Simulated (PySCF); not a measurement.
Compound: B(CNMe)F3, C2H3BF3N.
Bonds: B1–C2, B1–F8, B1–F9, B1–F10, C2–N3, N3–C4. Hydrogens: H5, H6, H7 on C4.

The calculation used PySCF 2.14.0, PBE0-D3(BJ)/def2-SVP geometry optimisation, gas phase.

List the bond lengths and angles at this level.

```json
{"bond": "B1–C2", "length (bohr)": "3.321"}
{"bond": "B1–F8, B1–F9, B1–F10", "length (bohr)": "2.574"}
{"bond": "C2–N3", "length (bohr)": "2.184"}
{"bond": "N3–C4", "length (bohr)": "2.662"}
{"bond": "C4–H5, C4–H6, C4–H7", "length (bohr)": "2.076"}
```

Bonds in one row agree within 0.02 bohr and their mean is given. A selection of angles:
```json
{"angle": "C2–B1–F8", "degrees": "103.4"}
{"angle": "F8–B1–F9", "degrees": "114.9"}
{"angle": "B1–C2–N3", "degrees": "179.8"}
{"angle": "C2–N3–C4", "degrees": "179.6"}
{"angle": "N3–C4–H5", "degrees": "109.5"}
{"angle": "H5–C4–H6", "degrees": "109.5"}
```

B1 (boron bonded to C and 3 F) is distorted tetrahedral (angles from 103.4° to 114.9°). All 3 B–F bonds measure 1.362 to 1.363 Å. The C–N distances run from 1.156 Å (C2–N3) to 1.409 Å (N3–C4), a spread of 0.253 Å.

Point group: near C3v, missed by 0.23 Å at most; the miss may be what the optimiser left on a soft mode (C3 holds within 0.08 Å). No frequency check.

A run of the PBE0-D3(BJ)/def2-SVP geometry optimisation behind this (10 atoms in its input) needed 38 s on one thread of Arm Neoverse V2, with a peak memory of 0.45 GiB. The host was shared with other jobs, which can slow a run.
